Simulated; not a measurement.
Input (r2SCANh/def2-TZVPD):

Input:
```yaml
crystal:
  periodic: [false, false, false]
  atoms:
    - {symbol: C, position_ang: [-0.82887003, 0.04033910, 0.27540525]}
    - {symbol: C, position_ang: [0.65302642, -0.04629898, -0.02558086]}
    - {symbol: Cl, position_ang: [1.33388926, -1.61785535, 0.59742071]}
    - {symbol: Cl, position_ang: [1.54924575, 1.29747360, 0.81855229]}
    - {symbol: Cl, position_ang: [-1.54790087, -1.30891407, -0.83225821]}
    - {symbol: Cl, position_ang: [-1.33073551, 1.63090185, -0.60926926]}
    - {symbol: H, position_ang: [0.97858506, 0.00845681, -1.06452024]}
basis:
  gaussian:
    orbitals: def2-TZVPD
hamiltonian:
  xc: {name: r2SCANh}
total_charge: -1
output: {forces: true}
```

Output:

```
Functional definition: r2SCANh
integrals: 0.33 GiB planned
1519 factors; their error is unknown
mean field: 2.40 GiB planned
mean field evaluation 1: about -52177.4880 eV, gradient 2.2e1 eV
mean field evaluation 2: about -52176.1818 eV, gradient 3.1e1 eV
mean field evaluation 4: about -52178.6182 eV, gradient 1.8e0 eV
mean field evaluation 8: about -52178.6272 eV, gradient 7.1e-2 eV
mean field evaluation 16: about -52178.6506 eV, gradient 1.7e-4 eV
mean field -52178.65059386 eV, -1917.5300413647 hartree, gradient 3.9e-5 eV, S^2 0.000000; 0 other end points of the search recorded, 0 dependent functions left out
the calculation of the forces begins
reference -52178.65061744 eV, -1917.5300422311 hartree; 41, 41 occupied and 226, 226 virtual orbitals, 1519 factors
Total energy: -52178.65061744 eV, -1917.5300422311 hartree
Atom 0 at    -0.828870     0.040339     0.275405 Å, force    -0.141358     0.019754    -0.122770 eV/Å
Atom 1 at     0.653026    -0.046299    -0.025581 Å, force     0.130800    -0.015650     0.078944 eV/Å
Atom 2 at     1.333889    -1.617855     0.597421 Å, force    -0.139107     0.232258    -0.071076 eV/Å
Atom 3 at     1.549246     1.297474     0.818552 Å, force    -0.170752    -0.196121    -0.103570 eV/Å
Atom 4 at    -1.547901    -1.308914    -0.832258 Å, force     0.158516     0.209091     0.145756 eV/Å
Atom 5 at    -1.330736     1.630902    -0.609269 Å, force     0.124641    -0.249482     0.110973 eV/Å
Atom 6 at     0.978585     0.008457    -1.064520 Å, force     0.037260     0.000149    -0.038257 eV/Å
Dipole moment:     0.578766    -0.033783    -0.118272 e Å
```

It need not be the lowest isomer of its formula. Whether it binds its extra electron was not tested at this geometry.
